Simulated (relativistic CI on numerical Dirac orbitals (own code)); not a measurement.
One change at a time: Lr⁸⁴⁺

Base calculation: Dirac-Coulomb-Breit CI, orbitals from a KLI potential per configuration, model QED (radiative potential, 1s self-energy scaled to tabulated hydrogen-like ionisation energies), unscaled Slater integrals.

Configuration list (outside the closed core [Ne]): 3s2 3p6 3d, 3s2 3p5 3d2, 3s 3p6 3d2, 3s2 3p6 4s, 3s2 3p6 4p, 3s2 3p6 4d, 3s2 3p5 3d 4s, 3s2 3p6 4f, 3s2 3p5 3d 4p, 3s2 3p5 3d 4d, 3s2 3p5 3d 4f, 3s 3p6 3d 4s, 3s2 3p6 5s, 3s2 3p6 5p, 3s 3p6 3d 4p, 3s2 3p6 5d, 3p6 3d2 4p, 3s2 3p6 5f, 3s2 3p6 5g, 3s 3p6 3d 4d, 3p6 3d3, 3p5 3d4, 3p5 3d3 4s, 3p6 3d2 4s, 3p5 3d2 4s2, 3p6 3d2 4d, 3p5 3d3 4d, 3p5 3d2 4s 4d. Double excitations out of closed p, d and f shells are left out; levels of such configurations are missing from the list, as are those of other unlisted configurations, and high levels can miss mixing partners. These lack a partner that the ground configuration has and come out too high: 3s2 3p5 3d 4p, 3s2 3p5 3d 4f.

Variants: (1) QED terms removed. Shifts of the energy above 3s2 3p6 3d 2D_3/2, in eV, for the lowest level and the first level of each name with at least 55 % of one term (blank where a level changes its place among those of its configuration and J or its character, or is not in the variant):

```
               Level     Base    Δ(1)
   3s2 3p6 3d 2D_3/2     0.00    0.00
   3s2 3p6 3d 2D_5/2   357.53   -0.75
 3s2 3p5 3d2 4D°_1/2   403.06   +3.87
 3s2 3p5 3d2 4G°_9/2   746.84   +3.16
3s2 3p5 3d2 2H°_11/2   762.36   +3.16
 3s2 3p5 3d2 2G°_9/2   790.32   +3.16
 3s2 3p5 3d2 2F°_5/2   829.19   +3.16
 3s2 3p5 3d2 2P°_1/2   837.84   +3.17
3s2 3p5 3d2 4G°_11/2  1102.21   +2.44
 3s2 3p5 3d2 2H°_9/2  2585.09   +3.39
   3s 3p6 3d2 4F_3/2  2599.29  +18.56
   3s 3p6 3d2 4F_7/2  2951.22  +17.83
   3s 3p6 3d2 4P_3/2  2967.67  +17.83
   3s 3p6 3d2 2G_9/2  2975.86  +17.83
   3s 3p6 3d2 2F_5/2  2982.12  +17.85
   3s 3p6 3d2 2G_7/2  2990.01  +17.84
   3s 3p6 3d2 2P_1/2  3004.29  +17.85
   3s 3p6 3d2 4F_9/2  3308.79  +17.10
```

At this charge energies of transitions that change n are usually good to better than 1 %, and those within a shell (Δn = 0) to a few per cent.

Ionisation energy from the two ground configurations alone: base 12122.5 eV. The NIST ASD value (theoretical) is 12120 eV.

LS names give the leading component of a level, which can be under half, so a name can repeat, a term be missing and a line seem to break the LS rules.

Cost: of two timed runs behind this, the shorter needed 1.3 s of wall time and the longer 2.1 s, on one thread of Intel Xeon 6975P-C (Granite Rapids). The hosts were shared with other jobs.
